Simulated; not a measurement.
Results of a calculation; reference values are marked as such.
Polarisability of neutral radium, [Rn] 7s2, at imaginary frequency. Code: a radial shooting solver on a logarithmic mesh with Libxc functionals. Model: scalar-relativistic Kohn-Sham, PBE, spin-unpolarised, spherical densities, finite nucleus; Fermi nuclear charge, rms radius 5.7211 fm. Response by self-consistent Sternheimer equations with the Hartree and adiabatic LDA kernel, the relativistic mass of each level held fixed and spin-orbit coupling left out.

w (hartree)  alpha1(iw) (bohr^3)  alpha2(iw) (bohr^5)
0.00266                    231.5                 7607
0.0143                     227.2                 7428
0.0360                     206.3                 6587
0.0697                     160.1                 4917
0.118                      104.8                 3141
0.186                      62.69                 1837
0.280                      37.45                 1030
0.413                      23.21                565.5
0.605                      14.71                305.3
0.892                      9.125                160.2
1.35                       5.327                79.42
2.12                       2.858                35.64
3.59                       1.351                13.62
6.94                      0.4936                3.966
17.5                      0.1118               0.6674

Static values: alpha1 = 231.7 bohr^3 (34.33 angstrom^3; uncoupled 402.5), alpha2 = 7614 bohr^5, alpha3 = 216100 bohr^7. C6 = 4497, C8 = 693100, triple-dipole C9 = 743600 atomic units. One-pole (London) frequency 4 C6 / (3 alpha1^2) = 0.112 hartree, against 0.121 for minus the highest occupied eigenvalue. Recommended static value: 246 bohr^3 (Schwerdtfeger and Nagle, 2023 table).

The calculation behind this took 0.95 s on one thread (processor not recorded).
